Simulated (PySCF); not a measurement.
Ta(C5H4Me)2(OH)2, C₁₂H₁₆O₂Ta (doublet state).
Bonds: Ta1–C2, Ta1–C4, Ta1–C5, Ta1–C6, Ta1–C7, Ta1–C15, Ta1–C17, Ta1–C18, Ta1–C19, Ta1–C20, Ta1–O28, Ta1–O30, C2–C3, C2–C4, C2–C7, C4–C5, C5–C6, C6–C7, C15–C16, C15–C17, C15–C20, C17–C18, C18–C19, C19–C20. Hydrogens: H8, H9, H10 on C3; H11 on C4; H12 on C5; H13 on C6; H14 on C7; H21, H22, H23 on C16; H24 on C17; H25 on C18; H26 on C19; H27 on C20; H29 on O28; H31 on O30.

The calculation used PBE0-D3(BJ)/def2-SVP geometry optimisation, gas phase, def2 core potentials past Kr (PySCF 2.14.0).

Question: Give the optimised bond lengths and angles.

Answer: 
```csv
bond,length (Å)
Ta1–C2,2.402
"Ta1–C4, Ta1–C20",2.396
Ta1–C5,2.449
"Ta1–C6, Ta1–C18",2.490
"Ta1–C7, Ta1–C17",2.454
Ta1–C15,2.426
Ta1–C19,2.463
"Ta1–O28, Ta1–O30",2.001
"C2–C3, C15–C16",1.493
"C2–C4, C15–C17",1.420
"C2–C7, C15–C20",1.430
C3–H8 and 5 like bonds,1.101
"C4–C5, C17–C18, C19–C20",1.423
C4–H11 and 3 like bonds,1.089
"C5–C6, C18–C19",1.410
C5–H12 and 3 like bonds,1.088
C6–C7,1.407
"O28–H29, O30–H31",0.964
```

Bonds in one row agree within 0.01 Å and their mean is given. A selection of angles:
```csv
angle,degrees
C2–Ta1–C4,34.5
C2–Ta1–C5,57.2
C2–Ta1–C6,56.3
C2–Ta1–C7,34.2
C2–Ta1–C15,139.5
C2–Ta1–C17,106.0
C2–Ta1–C18,92.3
C2–Ta1–C19,111.6
C2–Ta1–C20,145.3
C2–Ta1–O28,87.3
C2–Ta1–O30,130.0
C4–Ta1–C5,34.2
C4–Ta1–C6,55.6
C4–Ta1–C7,56.1
C4–Ta1–C15,107.7
C4–Ta1–C17,77.0
C4–Ta1–C18,78.2
C4–Ta1–C19,109.2
C4–Ta1–C20,131.2
C4–Ta1–O28,121.4
C4–Ta1–O30,130.9
C5–Ta1–C6,33.2
C5–Ta1–C15,101.0
C5–Ta1–C17,83.4
C5–Ta1–C18,101.4
C5–Ta1–C19,134.2
C5–Ta1–C20,135.2
C5–Ta1–O28,135.1
C5–Ta1–O30,97.2
C6–Ta1–C15,124.9
C6–Ta1–C17,116.0
C6–Ta1–C19,164.8
C6–Ta1–C20,155.6
C6–Ta1–O28,105.8
C6–Ta1–O30,78.7
C7–Ta1–C15,156.4
C7–Ta1–C17,132.9
C7–Ta1–C18,126.5
C7–Ta1–C19,141.0
C7–Ta1–C20,169.1
C7–Ta1–O28,79.4
C7–Ta1–O30,95.9
C15–Ta1–O28,123.6
C15–Ta1–O30,82.5
H29–O28–Ta1,116.8
H31–O30–Ta1,117.1
```

Torsions: C4–Ta1–C2–C3 -124° (anticlinal); C2–Ta1–C5–C4 37° (synclinal); C2–Ta1–C6–C5 80° (synclinal); C2–Ta1–C15–C16 -116° (anticlinal); C2–Ta1–C17–C15 -174° (antiperiplanar); C2–Ta1–C18–C17 -116° (anticlinal); C2–Ta1–C19–C18 -58° (synclinal); C2–Ta1–C20–C15 -105° (anticlinal); H29–O28–Ta1–C2 148° (anticlinal); H31–O30–Ta1–C2 -62° (synclinal). The mirror-image conformer, all signs reversed, is as good.

The 10 C–Ta bonds span 2.393 Å (Ta1–C20) to 2.494 Å (Ta1–C6), a spread of 0.101 Å. Ta1 (tantalum bonded to 10 C and 2 O) has angles from 33.0° to 169.1°. The C–C distances run from 1.407 Å (C6–C7) to 1.494 Å (C2–C3), a spread of 0.087 Å. Of the pairs four or more bonds apart, H21···O30 is among the closest relative to their van der Waals radii: 2.42 Å, 89 % of the sum of Bondi's values.

Point group: C1 (no symmetry element, even within 0.4 Å). Whether it is a minimum is left open (no frequencies). ⟨S²⟩ = 0.753 (exact for a doublet: 0.75).

The PBE0-D3(BJ)/def2-SVP geometry optimisation behind this (31 atoms in its input) took 77 min on one thread of Arm Neoverse V1, with a peak memory of 2.3 GiB. The host was shared with other jobs.
